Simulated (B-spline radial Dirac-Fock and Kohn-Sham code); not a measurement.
Form factor and incoherent scattering function of Bk⁹⁰⁺

System: berkelium as Bk⁹⁰⁺, configuration [He] 2s2 2p3.

Calculated with a radial finite-basis atomic code, using relativistic Hartree-Fock (Dirac-Fock) wave functions, averaged over the configuration. f₀ is the Fourier transform of the spherical electron density, S the Waller-Hartree incoherent function, and s = sin θ/λ.

| s (Å⁻¹) | f₀ | S |
| --- | --- | --- |
| 0 | 7.000 | 0.000 |
| 0.05 | 7.000 | 0.000 |
| 0.1 | 6.999 | 0.002 |
| 0.15 | 6.998 | 0.003 |
| 0.2 | 6.996 | 0.006 |
| 0.25 | 6.993 | 0.010 |
| 0.3 | 6.990 | 0.014 |
| 0.35 | 6.986 | 0.019 |
| 0.4 | 6.982 | 0.024 |
| 0.45 | 6.978 | 0.031 |
| 0.5 | 6.972 | 0.038 |
| 0.6 | 6.960 | 0.055 |
| 0.7 | 6.946 | 0.074 |
| 0.8 | 6.930 | 0.096 |
| 0.9 | 6.911 | 0.122 |
| 1 | 6.890 | 0.150 |
| 1.1 | 6.868 | 0.181 |
| 1.2 | 6.843 | 0.214 |
| 1.4 | 6.788 | 0.289 |
| 1.6 | 6.725 | 0.373 |
| 1.8 | 6.654 | 0.467 |
| 2 | 6.577 | 0.570 |
| 2.5 | 6.356 | 0.858 |
| 3 | 6.101 | 1.182 |
| 3.5 | 5.821 | 1.530 |
| 4 | 5.522 | 1.889 |
| 5 | 4.899 | 2.600 |
| 6 | 4.286 | 3.250 |

f₀ starts at the number of electrons, 7. The sum of ⟨r²⟩ over the electrons is 0.01505 bohr².
